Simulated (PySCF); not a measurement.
In(F)2(Cl)(SH2) (ClF2H2InS), SMILES S.[Cl][In]([F])[F] (of its parts, which are bonded in the computed structure), neutral, multiplicity 1. Atoms are numbered in the order given.

```xyz
7

In     0.2965    -0.1999     0.0000
F      1.1420     0.5000     1.6283
F      1.1420     0.5000    -1.6283
Cl    -0.9051    -2.1843     0.0000
S     -1.1908     2.0696     0.0000
H     -0.3226     2.4073    -0.9867
H     -0.3226     2.4073     0.9867
```

The structure is a stationary point at PBE0-D3(BJ)/def2-SVP. The structure was generated by enumeration; whether it is a known compound was not checked. The def2 effective core potentials stand for the cores of In; spin–orbit coupling is left out.

These are PBE/def2-TZVP (PySCF) values and carry that method's errors.

Computed frontier levels, gap, dipole moment and polarisability:
The highest occupied level is -7.77 eV and the lowest empty level comes out as -3.22 eV. The orbital gap is 4.55 eV and the dipole moment is 3.62 D. The quadrupole, principal values (traceless, Buckingham form, about the centre of nuclear charge) comes out as -6.96, -5.86, 12.82 D·Å. The mean static polarisability comes out as 68.2 bohr³ (10.10 Å³). The polarisability, principal values is 57.2, 60.6, 86.8 bohr³.
